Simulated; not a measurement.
trans-Fe(CN)2(en)2 (C₆H₁₆FeN₆) was relaxed with r2SCAN-D4 (def2-SVP) in these states: charge +1 doublet, neutral quintet, neutral singlet, neutral triplet. The geometries follow in no particular order.

A:

Cartesian coordinates in Å:
```
Fe 0.0002 -0.0005 -0.0025
C 1.6966 -0.9399 0.8094
N 2.6438 -1.4653 1.2638
C -1.6951 0.9364 -0.8200
N -2.6421 1.4593 -1.2778
N 1.2788 0.9241 -1.6134
C 1.4105 2.3333 -1.2231
C 1.6946 2.4452 0.2689
N 0.5661 1.9138 1.0436
H 2.1892 0.4589 -1.6238
H 0.8706 0.8518 -2.5465
H 2.2050 2.8611 -1.7840
H 0.4523 2.8288 -1.4547
H 2.5810 1.8391 0.5225
H 1.9261 3.4985 0.5167
H -0.2314 2.5532 1.0160
H 0.8377 1.7821 2.0189
N -1.2855 -0.9142 1.6073
C -2.0207 -1.9917 0.9333
C -1.0859 -2.7838 0.0287
N -0.5583 -1.9241 -1.0382
H -0.6802 -1.2870 2.3423
H -1.9375 -0.2540 2.0332
H -2.5124 -2.6839 1.6429
H -2.8107 -1.5193 0.3249
H -0.2240 -3.1459 0.6148
H -1.6226 -3.6697 -0.3606
H -1.2753 -1.7270 -1.7398
H 0.2291 -2.3790 -1.5025
```

B:

```csv
atom,x (Å),y (Å),z (Å)
Fe1,0.000,0.000,0.000
C2,-1.876,0.406,-0.109
N3,-3.026,0.655,-0.176
C4,1.876,-0.405,0.108
N5,3.027,-0.652,0.174
N6,0.180,0.310,-1.993
C7,0.300,-1.017,-2.625
C8,-0.679,-1.950,-1.937
N9,-0.386,-1.927,-0.492
H10,-0.654,0.790,-2.343
H11,0.995,0.876,-2.238
H12,0.117,-0.993,-3.715
H13,1.332,-1.367,-2.455
H14,-1.708,-1.574,-2.067
H15,-0.623,-2.965,-2.372
H16,0.435,-2.504,-0.292
H17,-1.179,-2.319,0.021
N18,-0.184,-0.309,1.993
C19,0.402,0.865,2.666
C20,-0.024,2.102,1.897
N21,0.391,1.925,0.493
H22,-1.175,-0.395,2.237
H23,0.292,-1.155,2.312
H24,0.106,0.945,3.728
H25,1.498,0.754,2.618
H26,-1.123,2.187,1.904
H27,0.398,3.013,2.359
H28,1.394,2.107,0.398
H29,-0.108,2.597,-0.095
```

C:

```
atom   x (Å)   y (Å)   z (Å)
 Fe1   0.000   0.000   0.000
  C2   1.096   1.575   0.001
  N3   1.769   2.542   0.003
  C4  -1.096  -1.575  -0.002
  N5  -1.769  -2.542  -0.001
  N6   1.581  -1.104   1.023
  C7   2.187  -1.973   0.008
  C8   2.365  -1.193  -1.288
  N9   1.057  -0.731  -1.765
 H10   2.269  -0.449   1.402
 H11   1.209  -1.662   1.791
 H12   3.161  -2.392   0.325
 H13   1.494  -2.814  -0.160
 H14   2.981  -0.297  -1.098
 H15   2.897  -1.821  -2.028
 H16   0.531  -1.498  -2.189
 H17   1.174   0.006  -2.461
 N18  -1.584   1.101  -1.024
 C19  -2.610   1.365  -0.009
 C20  -1.942   1.801   1.289
 N21  -1.054   0.734   1.765
 H22  -1.209   1.974  -1.400
 H23  -1.978   0.558  -1.793
 H24  -3.341   2.132  -0.325
 H25  -3.159   0.422   0.157
 H26  -1.316   2.690   1.101
 H27  -2.716   2.080   2.028
 H28  -1.591  -0.027   2.187
 H29  -0.405   1.099   2.462
```

D:

```xyz
29

Fe    0.0000    0.0000   -0.0010
C    -0.8469    1.7421    0.0860
N    -1.3603    2.7943    0.1398
C     0.8467   -1.7422   -0.0860
N     1.3588   -2.7952   -0.1374
N    -1.0229   -0.6307    1.6172
C    -0.1137   -0.6147    2.7898
C     0.7238    0.6409    2.6906
N     1.3529    0.6449    1.3467
H    -1.8109    0.0064    1.7764
H    -1.4117   -1.5699    1.4949
H    -0.6728   -0.6530    3.7383
H     0.5210   -1.5129    2.7260
H     0.0896    1.5392    2.7594
H     1.4777    0.6876    3.4926
H     2.1573    0.0084    1.3348
H     1.7045    1.5825    1.1331
N     1.0342    0.6063   -1.6203
C     0.4465   -0.0313   -2.8247
C    -1.0565    0.0053   -2.6576
N    -1.3643   -0.6204   -1.3475
H     0.9760    1.6272   -1.6954
H     2.0273    0.3653   -1.5518
H     0.7638    0.4774   -3.7490
H     0.8092   -1.0710   -2.8598
H    -1.4191    1.0450   -2.6218
H    -1.5688   -0.5117   -3.4847
H    -1.3229   -1.6420   -1.4240
H    -2.3183   -0.3778   -1.0645
```

Task: Judge from the bond lengths which geometry belongs to which state (an estimate).

Result: A is the neutral quintet (Fe1–N21 2.255 Å, Fe1–N6 2.255 Å, Fe1–N18 2.254 Å); B is the neutral singlet (Fe1–N21 2.025 Å, Fe1–N6 2.025 Å, Fe1–N18 2.025 Å); C is the neutral triplet (Fe1–N21 2.184 Å, Fe1–N6 2.183 Å, Fe1–N18 2.183 Å); D is the charge +1 doublet (Fe1–N21 2.015 Å, Fe1–N6 2.016 Å, Fe1–N18 2.015 Å).

The restricted singlet is unstable towards broken spin symmetry in Hartree–Fock (as tested in another run); at r2SCAN-D4/def2-SVP this wasn't settled. At PBE0-D4/def2-TZVP a singlet lies 0.17 eV below the neutral quintet. At PBE0-D4/def2-TZVP a singlet lies 0.31 eV below the neutral triplet. The name describes the singlet; other states may take another shape.

Time and hardware: 4 timed runs behind this (r2SCAN-D4/def2-SVP relaxation; inputs of 29 atoms) took 21 to 32 s of wall time each, on one NVIDIA H100 GPU, with 2 threads of AMD EPYC 7R13. Launch command: `dft run in.yaml --threads 2 --pin off --events-out ev --progress --plain --max-ram 22528MiB --backend cuda --devices 0, --max-vram 18GiB`. The hosts and some GPUs were shared with other jobs. The program was a development build.
